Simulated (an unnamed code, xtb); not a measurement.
One start relaxed at several levels (xtb for GFN2-xTB, else the unnamed code in def2-TZVP; the unnamed code runs restricted): C2H10OSi2 (intended: SMILES OC[SiH2]C[SiH3]), positions of O1 and C4 exchanged.

```xyz
15

O     -0.3592     1.3488    -0.3552
C     -0.1825    -1.4113     0.9843
Si     0.5879     0.2918     0.8613
C      0.4902    -2.1750     1.9456
Si    -0.1593     0.6768    -2.0870
H      0.1765    -1.8547     2.8315
H     -0.0950    -1.9145     0.0000
H     -1.2618    -1.3181     1.2385
H      0.5400     0.9318     2.1840
H      1.9896     0.1729     0.4330
H     -1.4341     1.3559    -0.0816
H      0.0356     2.3848    -0.3206
H      1.2691     0.6210    -2.4318
H     -0.7410    -0.6709    -2.1687
H     -0.8558     1.5606    -3.0331
```
Charge 0, spin multiplicity 1.

Bonds are judged by distance (1.2 times the sum of covalent radii, 1.32 for bridging hydrogen, 1.5 where pieces are held stiffly; atoms across a flat four-ring of two O, N, S or halogen bridges, and doubly bridged s-block atoms, are not joined).

```
level                  first stationary point  lowering from it (kcal/mol)                                                             final structure  point group  C–C bonds (Å)  C–Si bonds (Å)  Si–Si bonds (Å)  lowest mode (cm⁻¹)  rough cost (core-s, shared machine)
--------  -----------------------------------  ---------------------------  --------------------------------------------------------------------------  -----------  -------------  --------------  ---------------  ------------------  -----------------------------------
GFN2-xTB  minimum of the loosely bound pieces                          0.0  complex of C2H6OSi + H4Si (closest contact H···H 2.7 Å), C=C[SiH2]O.[SiH4]           C1          1.324           1.885                -                  30                                    -
PBE       minimum of the loosely bound pieces                          0.0   complex of C2H8Si2 + H2O (closest contact C···H 2.5 Å), C=C[SiH2][SiH3].O           C1          1.342           1.886            2.358                  59                                 1000
PBE0      minimum of the loosely bound pieces                          0.0   complex of C2H8Si2 + H2O (closest contact C···H 2.6 Å), C=C[SiH2][SiH3].O           C1          1.332           1.875            2.349                  61                                 3000
```

Distances between the pieces and their soft modes are only loosely converged.
GFN2-xTB: The intended structure (SMILES OC[SiH2]C[SiH3]) lies 19.6 kcal/mol higher at this level.
PBE: Another start of this set ends 14.7 kcal/mol lower at this level (the intended structure, SMILES OC[SiH2]C[SiH3]; C1).
PBE0: Another start of this set ends 17.5 kcal/mol lower at this level (the intended structure, SMILES OC[SiH2]C[SiH3]; C1).
